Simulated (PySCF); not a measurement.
# Computed vibrations of [Hf(CO3)]2+

[Hf(CO3)]2+ (singlet). PySCF 2.14.0, RKS PBE0, Hf def2-SVP with ECP60, O def2-SVP, C def2-SVP; non-relativistic Hamiltonian with scalar-relativistic core potentials where named; density fitting; no spin-orbit coupling. Central differences of gradients.

```xyz
5

Hf    0.0000    0.0000   -0.5620
O     1.0923    0.0000    0.9490
O    -1.0923    0.0000    0.9490
C     0.0000    0.0000    1.8719
O     0.0000    0.0000    3.0202
```

Run from Python with OMP_NUM_THREADS=2. Where DIIS fails, smearing, a level shift and second-order steps follow.
It took 25 s on 2 threads of Intel(R) Xeon(R) 6975P-C (Granite Rapids), on a shared host.

Question: What are the harmonic wavenumbers and infrared intensities?

Answer: Modes are labelled in C2v; negative numbers are unstable modes, those under 60 cm⁻¹ near the noise; a finer grid moves soft modes by up to 10 cm⁻¹.
| cm⁻¹ | km/mol | symmetry |
| --- | --- | --- |
| -66 | – | b2 |
| 166 | 5.0 | b1 |
| 419 | 3.2 | a1 |
| 489 | 13.3 | b2 |
| 728 | 34.0 | b1 |
| 834 | 135.3 | a1 |
| 908 | 91.0 | a1 |
| 918 | 120.5 | b2 |
| 2127 | 334.2 | a1 |

Question: Is this a minimum?

Answer: No: 1 unstable; the lowest moves the atoms so:
```
Hf  -0.05  0.00  0.00
O    0.08  0.00  0.44
O    0.08  0.00 -0.44
C    0.75  0.00  0.00
O   -0.18  0.00  0.00
```
